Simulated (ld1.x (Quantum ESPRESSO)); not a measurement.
# uranium (U): TM semilocal pseudisation with PBEsol, scalar-relativistic reference atom.

ld1.x (Quantum ESPRESSO) 7.5 input, shortened:

```
&input
   title='U', zed=92., rel=1, dft='PBESOL', iswitch=3,
   config='[Rn] 5f3 6d1 7s0 7p0'
 /
 &inputp
   pseudotype=1, tm=.true., lloc=2,
   nlcc=.true., new_core_ps=.true.
 /
4
6S  1  0   2.00   0.00  0.70  0.70  0.0
6P  2  1   6.00   0.00  2.80  2.80  0.0
5F  4  3   3.00   0.00  0.40  0.40  0.0
6D  3  2   1.00   0.00  2.80  2.80  0.0
 &test
   configts(1)='5f3 6s2 6p6 6d1 7s0 7p0'
 /
```

All-electron outer shells of the reference configuration (PBEsol, scalar-relativistic, ld1.x):

```csv
shell,level (eV),outermost node (bohr),outermost maximum (bohr)
5p,-220.19,0.41,0.71
5d,-112.00,0.43,0.80
6s,-61.02,0.78,1.35
6p,-36.31,0.89,1.61
5f,-16.36,0.44,1.05
7s,-14.82,1.73,3.17
6d,-14.16,1.07,2.29
7p,-9.96,2.15,4.12
```

Problem. Does this generation succeed?

Solution. No. ld1.x (Quantum ESPRESSO) 7.5 stopped with "run_pseudo: Errors in PS-KS equation": the pseudo-atom solver did not find the valence states with the expected number of nodes, which is the usual sign of a ghost state. The 6s radius of 0.70 bohr lies inside the outermost node of the all-electron wave at 0.78 bohr; The 5f radius of 0.40 bohr lies inside the outermost node of the all-electron wave at 0.44 bohr. Before that it printed "Warning: n=4, l=3 expected 0 nodes, found 1".

Run time: the calculation behind this lasted 0.86 s of wall time on one thread (processor not recorded).
